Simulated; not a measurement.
Results of a calculation; reference values are marked as such.
The bromine ion Br3+, 32 electrons, occupied as [Ar] 3d10 4s2 4p2. Code: a radial shooting solver on a logarithmic mesh with Libxc functionals. Model: scalar-relativistic Kohn-Sham, r2SCAN, spin-polarised, spherical densities, finite nucleus; open shells are filled with parallel spins first; meta-GGA in the generalised Kohn-Sham scheme; Fermi nuclear charge, rms radius 4.1629 fm.

Normalised radial functions P(r) = r R(r), r in bohr:

r           3p up
0.004705   0.0114
0.006127   0.0184
0.007978   0.0296
0.01031    0.0467
0.01342    0.0738
0.01747    0.1151
0.02275    0.1758
0.02963    0.2615
0.03858    0.3748
0.05023    0.5117
0.06489    0.6496
0.08449    0.7578
0.11       0.7675
0.1433     0.6021
0.1865     0.2133
0.2429    -0.3630
0.3163    -0.9717
0.4086    -1.3721
0.532     -1.4201
0.6927    -1.1223
0.902     -0.6769
1.175     -0.3025
1.529     -0.0973
1.991     -0.0205
2.572     -0.0027
3.35      -0.0002
4.362     0.0000
5.68      0.0000

3p up: eigenvalue -216.21 eV, 1 radial node at r = 0.207 bohr, <r> = 0.563 bohr, 90 % of the charge inside 0.858 bohr.

The run behind this took 0.14 s (wall time) on one thread (processor not recorded).
